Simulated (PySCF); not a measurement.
Finite-field polarisability of Cr²⁺ (chromium, charge +2)

[Ar] 3d4, high-spin 5D determinant. Calculation: PySCF 2.14, in dyall-av2z; the non-relativistic Hamiltonian (point nucleus). Frozen: [Ar]. Energy changes in a uniform field (μhartree):

| axis | F (au) | HF | MP2 | CCSD | CCSD(T) |
| --- | --- | --- | --- | --- | --- |
| x | 0.0078 | -99.680 | -104.193 | -105.312 | -105.622 |
| x | 0.0156 | -394.873 | -411.772 | -416.194 | -417.344 |
| z | 0.0072 | -101.404 | -107.178 | -108.513 | -108.946 |
| z | 0.0144 | -405.928 | -429.092 | -434.457 | -436.197 |

By symmetry the remaining axis equals x.

Q: Derive α along x at CCSD(T) from the two fields.

A: With ΔE = −αF²/2 − γF⁴/24, α = −(16 ΔE(F) − ΔE(2F))/(6F²) = 3.486 bohr³.

Q: And the mean polarisability at each level?

A: The components xx, yy, zz at CCSD(T) are 3.486, 3.486, 4.202, the third axis being equal by symmetry to one of the two computed. Means: HF 3.495, MP2 3.670, CCSD 3.712, CCSD(T) 3.725 bohr³.

A double-zeta set is small for polarisabilities.
